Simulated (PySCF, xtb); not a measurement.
Positional isomers: benzene hydroxy+trifluoromethyl. Gas-phase values, no solvent. One relaxed conformer stands for each flexible species; it need not be the lowest. Strings in code marks are SMILES.

Quantity: electronic energy of isomers of C7H5F3O relative to `Oc1ccc(C(F)(F)F)cc1` (H–O–C–C torsion 0°), in kJ/mol.

Level 1: PBE0-D3(BJ)/def2-TZVP // PBE0-D3(BJ)/def2-SVP (PySCF)
Level 2: ωB97X-D3(BJ)/def2-TZVP // PBE0-D3(BJ)/def2-SVP (PySCF)
Level 3: GFN2-xTB (xtb)

| species | level 1 | level 2 | level 3 |
|---|---|---|---|
| `Oc1ccccc1C(F)(F)F` (H–O–C–C torsion 0°) | 10.07 | 9.91 | 6.24 |
| `Oc1cccc(C(F)(F)F)c1` (H–O–C–C torsion 180°) | 2.89 | 3.17 | 1.21 |
